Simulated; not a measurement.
Reactions of C₃H₅ClOS, SMILES `CSC(=O)CCl`.

Isolated molecules relaxed with PBE0-D4/def2-TZVP; ΔE leaves out vibrations. CBS: MP2 limit from def2 TZ/QZ plus the TZ coupled-cluster correction, frozen cores. This one scheme is used for every species, atoms too. DFT in def2-TZVPP. Open shells (•) are unrestricted, without spin–orbit coupling. Spin–orbit coupling would lower the free atoms: a little for C, Cl, O, S. Each species was taken in one conformer, which may not be the lowest.

```json
{"reaction": "`CSC(=O)CCl` + H₂O → `CSC(=O)O` + `CCl`", "MP2/CBS(def2) (eV)": "-0.14", "B2PLYP (eV)": "-0.32", "CCSD(T)/CBS(def2) (eV)": "-0.19"}
{"reaction": "`CSC(=O)CCl` + H₂ → `CSC=O` + `CCl`", "MP2/CBS(def2) (eV)": "-0.39", "B2PLYP (eV)": "-0.54", "CCSD(T)/CBS(def2) (eV)": "-0.45"}
{"reaction": "`CSC(=O)CCl` + NH₃ → `NC(=O)CCl` + CH₃SH", "MP2/CBS(def2) (eV)": "-0.18", "B2PLYP (eV)": "-0.30", "CCSD(T)/CBS(def2) (eV)": "-0.22"}
{"reaction": "`CSC(=O)CCl` + H₂ → `O=CCCl` + CH₃SH", "MP2/CBS(def2) (eV)": "0.08", "B2PLYP (eV)": "-0.08", "CCSD(T)/CBS(def2) (eV)": "-0.05"}
{"reaction": "`CSC(=O)CCl` + `NC=O` → `NC(=O)CCl` + `CSC=O`", "MP2/CBS(def2) (eV)": "-0.08", "B2PLYP (eV)": "-0.11", "CCSD(T)/CBS(def2) (eV)": "-0.10"}
{"reaction": "`CSC(=O)CCl` + `N[SiH3]` → `N[SiH2]CCl` + `CSC=O`", "MP2/CBS(def2) (eV)": "-0.26", "B2PLYP (eV)": "-0.26", "CCSD(T)/CBS(def2) (eV)": "-0.27"}
{"reaction": "`CSC(=O)CCl` → 3 C• + Cl• + 5 H• + O• + S•", "MP2/CBS(def2) (eV)": "45.21", "B2PLYP (eV)": "43.56", "CCSD(T)/CBS(def2) (eV)": "44.03"}
```

Largest T1 diagnostic: 0.016, for `CSC=O`.

Wall-clock times of runs on species here (2 to 11 atoms): PBE0-D4/def2-TZVPP single point (13 runs), 0.05 to 4.9 s each; CCSD(T)/def2-TZVPP single point (13 runs), 0.1 s to 4.9 min each; PBE0-D4/def2-TZVP relaxation (13 runs), 0.15 to 60 s each; PBE0-D4/def2-TZVP vibrational analysis (13 runs), 0.15 s to 3.4 min each. They ran on 2 to 4 threads of various AMD EPYC, Arm Neoverse and Intel Xeon processors (where recorded). Some hosts were shared, so the times are rough. The program was a development build.
